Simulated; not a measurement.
Calculated with an electronic-structure code (gas phase, PBE0-D4/def2-TZVP geometries, no zero-point term in ΔE). CBS: MP2 limit from def2 TZ/QZ plus the TZ coupled-cluster correction, frozen cores. DFT in def2-TZVPP. B3LYP here is the variant with VWN-RPA as its local correlation; programs differ in this. For Ge outer-core shells are correlated without core-valence functions, which leaves a few kJ/mol of doubt a bond. Scalar relativity is left out up to krypton. Each species was taken in one conformer, which may not be the lowest.

`B[SiH]1BS1` + `CO[SiH2][GeH3]` → `BO[SiH2][GeH3]` + `C[SiH]1BS1`  (redistribution)

`B[SiH]1BS1`:

Cartesian coordinates in Å:
```
B 1.325 0.626 -0.825
Si -0.041 0.353 0.563
B -1.552 -0.857 0.205
S -0.390 -1.726 1.170
H 1.747 1.714 -1.083
H 1.682 -0.307 -1.478
H -0.157 1.285 1.713
H -2.613 -1.088 -0.265
```

`CO[SiH2][GeH3]`:

```xyz
12

C    -1.688    0.155   -1.059
O    -0.874   -0.958   -0.774
Si    0.732   -0.826   -0.438
Ge    1.147    0.445    1.541
H    -2.690   -0.207   -1.296
H    -1.759    0.833   -0.200
H    -1.311    0.722   -1.918
H     1.230   -2.213   -0.275
H     1.449   -0.170   -1.571
H     0.638    1.892    1.407
H     2.661    0.508    1.811
H     0.466   -0.181    2.771
```

`BO[SiH2][GeH3]`:

Z-matrix (Å, degrees):
```
Si
O 1 1.664
Ge 1 2.384 2 112.6
H 1 1.485 2 107.1 3 121.7
H 1 1.485 2 107.1 3 -121.7
B 2 1.345 1 132.5 3 0.1
H 3 1.537 1 111.7 2 -61.2
H 3 1.537 1 111.6 2 60.9
H 3 1.540 1 108.0 2 179.8
H 6 1.198 2 118.2 1 180.0
H 6 1.205 2 120.1 1 -0.0
```

`C[SiH]1BS1`:

```xyz
9

C    -0.430   -0.698    1.200
Si   -0.104    0.623   -0.074
B     1.103    0.466   -1.572
S    -0.533    0.094   -2.136
H    -0.047   -1.661    0.861
H     0.066   -0.440    2.140
H    -1.500   -0.794    1.398
H    -0.703    1.925    0.314
H     2.149    0.486   -2.130
```

```
             level  ΔE (eV)  difference from CCSD(T)/CBS
            PBE-D4    -2.32                         0.20
         r2SCAN-D4    -2.45                         0.07
           PBE0-D4    -2.42                         0.10
           ωB97X-V    -2.49                         0.03
           ωB97M-V    -2.57                        -0.05
            B2PLYP    -2.52                         0.00
               PBE    -2.32                         0.20
             B3LYP    -2.45                         0.07
    MP2/def2-TZVPP    -2.64                        -0.12
SCS-MP2/def2-TZVPP    -2.58                        -0.06
   CCSD/def2-TZVPP    -2.52                         0.00
CCSD(T)/def2-TZVPP    -2.50                         0.02
     HF/def2-QZVPP    -2.57                        -0.05
    MP2/def2-QZVPP    -2.65                        -0.13
     MP2/CBS(def2)    -2.66                        -0.14
    CCSD/CBS(def2)    -2.54                        -0.02
       CCSD(T)/CBS    -2.52                            0
```

Largest T1 diagnostic among the species: 0.020.

From PBE to PBE0 (25 % exact exchange), in def2-TZVPP and without D4, ΔE moves by −0.10 eV.

CCSD(T)/CBS has its own doubt, a few kJ/mol and more with outer-core shells, so smaller differences from it don't rank the levels.

Wall times of runs on species here (8 to 12 atoms): PBE-D4/def2-TZVPP single point (4 runs), 2.4 to 3.2 s each; r2SCAN-D4/def2-TZVPP single point (4 runs), 4.9 to 6.5 s each; B97M-V/def2-TZVPP single point (3 runs), 11 to 12 s each; wB97M-V/def2-TZVPP single point (4 runs), 12 to 14 s each; PBE0-D4/def2-TZVP relaxation (4 runs), 23 to 44 s each; CCSD(T)/def2-TZVPP single point (4 runs), 43 s to 3.8 min each. They ran on 2 to 4 threads of Arm Neoverse V1 or Arm Neoverse V2. The hosts were shared with other jobs. The program was a development build.
